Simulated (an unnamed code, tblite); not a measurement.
Cost and result up the ladder for mer-MnCl3(THF)3 (C₁₂H₂₄Cl₃MnO₃) (43 atoms). Total charge 0; quintet. Geometry: PBE-D4/def2-SVP.

```xyz
43

Mn   -0.292    0.017    0.490
Cl    1.222   -1.015    1.836
Cl   -1.723    0.909   -1.054
Cl   -1.535    0.696    2.215
O     0.899   -0.533   -1.107
C     1.281    0.375   -2.181
C     2.351   -0.384   -2.965
C     1.973   -1.851   -2.714
C     1.559   -1.822   -1.250
H     1.632    1.317   -1.717
H     0.366    0.589   -2.770
H     2.356   -0.106   -4.037
H     3.361   -0.174   -2.555
H     1.117   -2.149   -3.355
H     2.805   -2.558   -2.901
H     0.831   -2.595   -0.943
H     2.423   -1.853   -0.552
O    -1.262   -2.106    0.216
C    -2.347   -2.305   -0.713
C    -3.607   -2.013    0.107
C    -3.206   -2.431    1.548
C    -1.701   -2.740    1.440
H    -2.318   -3.362   -1.069
H    -2.185   -1.616   -1.562
H    -3.817   -0.927    0.063
H    -4.492   -2.557   -0.278
H    -3.377   -1.597    2.255
H    -3.770   -3.314    1.907
H    -1.079   -2.332    2.257
H    -1.511   -3.834    1.349
O     0.899    2.030    0.549
C     1.887    2.186    1.609
C     1.896    3.674    1.946
C     0.432    4.055    1.683
C     0.127    3.259    0.421
H     2.854    1.790    1.240
H     1.568    1.567    2.473
H     2.224    3.864    2.987
H     2.573    4.234    1.266
H    -0.215    3.698    2.512
H     0.270    5.143    1.553
H    -0.937    2.982    0.298
H     0.466    3.789   -0.499
```

The unnamed code on 2 threads of AMD EPYC 7R13 on a shared host and a share (18 GiB) of an NVIDIA H100 80GB HBM3; xTB runs through tblite on one thread. Times are rough, summed over both states, and most runs start from the orbitals of an earlier one. No level here is sound enough to serve as a yardstick. The other state is a triplet at its own geometry.

The xTB rows come from tblite. B3LYP takes the VWN-RPA correlation. Single mean-field runs in def2-TZVP are fitted with def2-universal-jkfit. HOMO above LUMO, or a gap near zero within one spin, warns that the state may not be the lowest or that an electron is smeared out. The name describes the quintet; other states may take another shape.

Run but left out: HF/STO-3G, HF/def2-SVP, r2SCAN-D4/def2-TZVP, PBE0-D4/def2-TZVP, HSE06-D4/def2-TZVP, RPA@PBE/def2-SVP (triplet: ⟨S²⟩ 2.30 to 2.85, where a pure state has 2.00); MP2/def2-SVP (quintet: ⟨S²⟩ 6.25, where a pure state has 6.00).

xTB has no spin-polarisation term.

| level | functions | wall time | triplet − quintet (eV) | remarks |
| --- | --- | --- | --- | --- |
| GFN2-xTB | 120 | – | -0.83 | – |
| GFN1-xTB | 144 | – | -0.85 | – |
| LDA (SPW92)/def2-TZVP | 765 | 19 s | 0.64 | gap within one spin near zero (triplet) |
| PBE-D4/def2-TZVP (with forces) | 765 | 20 s | 0.94 | spin-contaminated (⟨S²⟩ 2.22) (triplet) |
| B3LYP-D4/def2-TZVP | 765 | 34 s | 1.11 | spin-contaminated (⟨S²⟩ 2.23) (triplet) |
